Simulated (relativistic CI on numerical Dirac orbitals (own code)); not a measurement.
**Line list: Forbidden lines, Lv66+**

Calculated at this level of theory: Dirac-Coulomb-Breit CI, KLI orbitals optimised for each configuration, model QED, unscaled Slater integrals (own radial code, finite nucleus).

Configuration list (outside the closed core [Ar] 3d10): 4s2 4p6 4d10 4f4, 4s2 4p6 4d10 4f3 5s, 4s2 4p5 4d10 4f5, 4s2 4p6 4d10 4f2 5s2, 4s 4p6 4d10 4f5, 4s2 4p6 4d10 4f2 5s 5p, 4s2 4p6 4d9 4f3 5s2, 4s2 4p6 4d10 4f3 5d, 4s2 4p6 4d10 4f2 5p2, 4s2 4p6 4d10 4f3 6s. Levels of other configurations are missing.

```csv
λ vac (nm),Lower,Upper,Type,A (s⁻¹),E lower (cm⁻¹),E upper (cm⁻¹)
15.138,4s2 4p6 4d10 4f4 3H_4 [1],4s2 4p6 4d10 4f4 3H_5 [20],M1,5.80e+04,0,660591
15.151,4s2 4p6 4d10 4f4 3H_4 [1],4s2 4p6 4d10 4f4 3F_3 [19],M1,7.43e+03,0,660031
16.099,4s2 4p6 4d10 4f4 3H_4 [1],4s2 4p6 4d10 4f4 3G_4 [18],M1,3.19e+04,0,621166
16.733,4s2 4p6 4d10 4f4 3F_2 [2],4s2 4p6 4d10 4f4 5D_2 [21],M1,1.00e+05,65687,663304
18.143,4s2 4p6 4d10 4f4 3H_4 [1],4s2 4p6 4d10 4f4 3F_4 [15],M1,6.88e+04,0,551164
19.210,4s2 4p6 4d10 4f4 3F_2 [2],4s2 4p6 4d10 4f4 5D_1 [16],M1,7.63e+04,65687,586252
19.585,4s2 4p6 4d10 4f4 3H_4 [1],4s2 4p6 4d10 4f4 3I_5 [14],M1,1.02e+05,0,510588
21.036,4s2 4p6 4d10 4f4 5I_5 [4],4s2 4p6 4d10 4f4 5I_5 [25],M1,5.25e+05,383953,859328
21.251,4s2 4p6 4d10 4f4 3H_4 [1],4s2 4p6 4d10 4f4 3F_3 [12],M1,7.08e+04,0,470562
21.975,4s2 4p6 4d10 4f4 3H_4 [1],4s2 4p6 4d10 4f4 3G_3 [10],M1,5.26e+05,0,455069
22.704,4s2 4p6 4d10 4f4 5I_4 [5],4s2 4p6 4d10 4f4 3H_4 [26],M1,1.84e+06,419199,859651
22.721,4s2 4p6 4d10 4f4 5I_4 [5],4s2 4p6 4d10 4f4 5I_5 [25],M1,1.50e+06,419199,859328
23.702,4s2 4p6 4d10 4f4 3F_2 [2],4s2 4p6 4d10 4f4 3P_2 [13],M1,2.80e+05,65687,487595
23.855,4s2 4p6 4d10 4f4 3H_4 [1],4s2 4p6 4d10 4f4 5I_4 [5],M1,1.38e+06,0,419199
23.986,4s2 4p6 4d10 4f4 5I_5 [4],4s2 4p6 4d10 4f4 5I_6 [22],M1,2.92e+06,383953,800855
24.064,4s2 4p6 4d10 4f4 3K_6 [7],4s2 4p6 4d10 4f4 5I_5 [25],M1,8.51e+04,443775,859328
24.699,4s2 4p6 4d10 4f4 3F_2 [2],4s2 4p6 4d10 4f4 3F_3 [12],M1,1.75e+06,65687,470562
25.046,4s2 4p6 4d10 4f4 3L_7 [8],4s2 4p6 4d10 4f4 3M_8 [24],M1,4.99e+05,448956,848215
25.272,4s2 4p6 4d10 4f4 3M_8 [9],4s2 4p6 4d10 4f4 3M_8 [24],M1,1.06e+06,452526,848215
25.332,4s2 4p6 4d10 4f4 3F_2 [2],4s2 4p6 4d10 4f4 5G_2 [11],M1,7.87e+05,65687,460438
25.500,4s2 4p6 4d10 4f4 3K_6 [7],4s2 4p6 4d10 4f4 5I_7 [23],M1,1.02e+06,443775,835935
25.682,4s2 4p6 4d10 4f4 3F_2 [2],4s2 4p6 4d10 4f4 3G_3 [10],M1,3.25e+04,65687,455069
25.841,4s2 4p6 4d10 4f4 3L_7 [8],4s2 4p6 4d10 4f4 5I_7 [23],M1,6.76e+05,448956,835935
26.045,4s2 4p6 4d10 4f4 3H_4 [1],4s2 4p6 4d10 4f4 5I_5 [4],M1,1.82e+06,0,383953
26.845,4s2 4p6 4d10 4f4 3F_2 [2],4s2 4p6 4d10 4f4 5F_1 [6],M1,9.10e+05,65687,438202
26.942,4s2 4p6 4d10 4f4 3P_0 [3],4s2 4p6 4d10 4f4 5D_1 [16],M1,1.20e+06,215088,586252
28.005,4s2 4p6 4d10 4f4 3K_6 [7],4s2 4p6 4d10 4f4 5I_6 [22],M1,2.75e+05,443775,800855
28.675,4s2 4p6 4d10 4f4 3I_5 [14],4s2 4p6 4d10 4f4 5I_5 [25],M1,2.91e+05,510588,859328
36.148,4s2 4p6 4d10 4f4 5I_5 [4],4s2 4p6 4d10 4f4 3H_5 [20],M1,4.12e+03,383953,660591
41.426,4s2 4p6 4d10 4f4 5I_4 [5],4s2 4p6 4d10 4f4 3H_5 [20],M1,3.73e+03,419199,660591
46.122,4s2 4p6 4d10 4f4 3K_6 [7],4s2 4p6 4d10 4f4 3H_5 [20],M1,2.02e+03,443775,660591
49.513,4s2 4p6 4d10 4f4 5I_4 [5],4s2 4p6 4d10 4f4 3G_4 [18],M1,8.85e+03,419199,621166
50.102,4s2 4p6 4d10 4f4 5G_2 [11],4s2 4p6 4d10 4f4 3F_3 [19],M1,5.82e+03,460438,660031
52.779,4s2 4p6 4d10 4f4 3F_3 [12],4s2 4p6 4d10 4f4 3F_3 [19],M1,5.60e+03,470562,660031
57.730,4s2 4p6 4d10 4f4 3K_6 [7],4s2 4p6 4d10 4f4 3H_6 [17],M1,1.26e+03,443775,616997
59.509,4s2 4p6 4d10 4f4 3L_7 [8],4s2 4p6 4d10 4f4 3H_6 [17],M1,3.13e+03,448956,616997
66.399,4s2 4p6 4d10 4f4 3F_3 [12],4s2 4p6 4d10 4f4 3G_4 [18],M1,2.43e+04,470562,621166
66.665,4s2 4p6 4d10 4f4 3I_5 [14],4s2 4p6 4d10 4f4 3H_5 [20],M1,2.23e+03,510588,660591
78.967,4s2 4p6 4d10 4f4 5I_5 [4],4s2 4p6 4d10 4f4 3I_5 [14],M1,2.87e+03,383953,510588
90.434,4s2 4p6 4d10 4f4 3I_5 [14],4s2 4p6 4d10 4f4 3G_4 [18],M1,3.64e+03,510588,621166
91.385,4s2 4p6 4d10 4f4 3F_4 [15],4s2 4p6 4d10 4f4 3H_5 [20],M1,3.84e+03,551164,660591
109.42,4s2 4p6 4d10 4f4 5I_4 [5],4s2 4p6 4d10 4f4 3I_5 [14],M1,3.13e+03,419199,510588
124.07,4s2 4p6 4d10 4f4 3F_3 [12],4s2 4p6 4d10 4f4 3F_4 [15],M1,2.67e+03,470562,551164
129.78,4s2 4p6 4d10 4f4 5D_1 [16],4s2 4p6 4d10 4f4 5D_2 [21],M1,5.01e+03,586252,663304
167.16,4s2 4p6 4d10 4f4 5I_5 [4],4s2 4p6 4d10 4f4 3K_6 [7],M1,3.10e+03,383953,443775
```

Terms are leading LS components. Brackets give the number of a level in order of energy, since labels repeat. The list gives strong lines, with weight on those to low levels, among the lowest 200 of 2929 levels, so that lines to higher ones, which can be the strongest, are missing. Levels whose partners in the same complex of configurations lie outside the list can be far off, and so can their lines. Rates are taken at the computed energies, electric ones in the length gauge.

At this charge energies of transitions that change n are usually good to better than 1 %, and those within a shell (Δn = 0) to a few per cent.

LS names give the leading component of a level, which can be under half, so a name can repeat, a term be missing and a line seem to break the LS rules.

Cost: the calculation behind this took 2.1 s of wall time on one thread (processor not recorded).
